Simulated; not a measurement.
Results of a calculation; reference values are marked as such.
Problem. Coherent X-ray form factor from a spherical all-electron density. Level of theory: scalar-relativistic Kohn-Sham, OLYP, spin-unpolarised, spherical densities, finite nucleus; Fermi nuclear charge, rms radius of each element as measured or else 0.836 A^(1/3) + 0.57 fm (a radial shooting solver on a logarithmic mesh with Libxc functionals).

sin(theta)/lambda (1/angstrom),f0 (electrons)
0.05,83.000
0.1,80.286
0.15,76.525
0.2,72.388
0.25,68.311
0.3,64.483
0.4,57.651
0.5,51.743
0.6,46.631
0.8,38.506
1,32.360
1.25,26.297
1.5,21.643
2,16.064

The species is in the configuration that NIST lists as its ground one. Which atom or ion scatters so?

Solution. The radon ion Rn2+, [Hg] 6p4. Extrapolating in s^2 from the first two rows gives f0(0) = 83.9, near the electron count 84; among species with that count, the fall with angle is slower the higher Z, and the table is that of Z = 86; from so few rows the species is fixed only to a neighbour or two.

The calculation behind this took 0.16 s on one thread (processor not recorded).
